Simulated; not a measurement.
Results of a calculation; reference values are marked as such.
Sn IV, configuration [Kr] 4d10 4f1 (not the ground configuration). Code: a radial shooting solver on a logarithmic mesh with Libxc functionals. Model: scalar-relativistic Kohn-Sham, PBE, spin-polarised, spherical densities, point nucleus; open shells are filled with parallel spins first (spin-orbit coupling, left out, can overturn this in heavy ions).

Normalised radial functions P(r) = r R(r), r in bohr:

r         4p down   4f up
0.002461   0.0048  0.0000
0.003336   0.0083  0.0000
0.004485   0.0139  0.0000
0.006078   0.0236  0.0000
0.008171   0.0391  0.0000
0.01107    0.0648  0.0000
0.01489    0.1036  0.0000
0.02018    0.1621  0.0000
0.02713    0.2394  0.0000
0.03677    0.3333  0.0001
0.04943    0.4162  0.0003
0.06646    0.4440  0.0008
0.09007    0.3465  0.0021
0.1211     0.0795  0.0051
0.1641    -0.3239  0.0118
0.2207    -0.6383  0.0242
0.2991    -0.5777  0.0461
0.4021    -0.0231  0.0782
0.5449     0.7617  0.1212
0.7326     1.2062  0.1699
0.9929     1.0641  0.2248
1.335      0.6063  0.2893
1.809      0.2154  0.3750
2.432      0.0465  0.4655
3.27       0.0052  0.5214
4.432      0.0002  0.4609
5.959      0.0000  0.2762
8.076      0.0000  0.0971
10.86      0.0000  0.0169

4p down: eigenvalue -123.55 eV, 2 radial nodes at r = 0.129, 0.406 bohr, <r> = 0.883 bohr, 90 % of the charge inside 1.30 bohr. 4f up: eigenvalue -12.386 eV, 0 radial nodes, <r> = 3.72 bohr, 90 % of the charge inside 5.71 bohr.

The run behind this took 0.3 s on one thread (processor not recorded).
